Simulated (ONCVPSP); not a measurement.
## How hard is this silver (Ag) ONCV potential?

Ag, optimised norm-conserving Vanderbilt (ONCV), made with ONCVPSP 4.0.1 (LDA (Perdew-Zunger), scalar-relativistic). Core [Ar] 3d10, reference 4s2 4p6 4d10 5s0.5 5p0.5. Waves: 4s+5s: rc 1.80 bohr, ncon 3, nbas 6, qcut 7.2 1/bohr, 2 projectors; 4p+5p: rc 1.70 bohr, ncon 4, nbas 9, qcut 10.2 1/bohr, 2 projectors; 4d: rc 1.95 bohr, ncon 5, nbas 9, qcut 8.9 1/bohr, 2 projectors, debl 0.3 Ha. Local part: polynomial inside 1.55 bohr (lpopt 1, dvloc0 4 Ha). Core correction: none.

In the d channel the program set the typed energies aside and used -0.319, 0.250 Ha.

**Question.** For each optimised wave give the share of its norm inside rc, the residual kinetic energy above qcut (Ha) and the cutoffs (Ha) for errors of 10, 1, 0.1 and 0.01 mHa per electron.

**Answer.**

```json
{"wave": "4s", "norm inside rc": "0.989", "residual KE": "8.6e-07", "10 mHa": "6.9", "1 mHa": "9.8", "0.1 mHa": "18.1", "0.01 mHa": "21.8"}
{"wave": "5s", "norm inside rc": "0.110", "residual KE": "8.0e-07", "10 mHa": "5.5", "1 mHa": "11.4", "0.1 mHa": "18.6", "0.01 mHa": "22.4"}
{"wave": "4p", "norm inside rc": "0.954", "residual KE": "2.5e-09", "10 mHa": "15.6", "1 mHa": "19.6", "0.1 mHa": "23.0", "0.01 mHa": "26.5"}
{"wave": "5p", "norm inside rc": "0.019", "residual KE": "4.8e-10", "10 mHa": "9.0", "1 mHa": "13.7", "0.1 mHa": "17.7", "0.01 mHa": "22.2"}
{"wave": "4d", "norm inside rc": "0.823", "residual KE": "2.3e-07", "10 mHa": "21.8", "1 mHa": "27.2", "0.1 mHa": "31.6", "0.01 mHa": "35.0"}
{"wave": "d projector 2", "norm inside rc": "0.053", "residual KE": "6.0e-08", "10 mHa": "16.1", "1 mHa": "22.7", "0.1 mHa": "28.4", "0.01 mHa": "32.6"}
```

The occupied waves need 27 Ha and 32 Ha for 1 and 0.1 mHa. 1 of 4 tests not solved or not reliable.

Run time: the ONCVPSP run behind this took 3.8 s on one thread (processor not recorded).
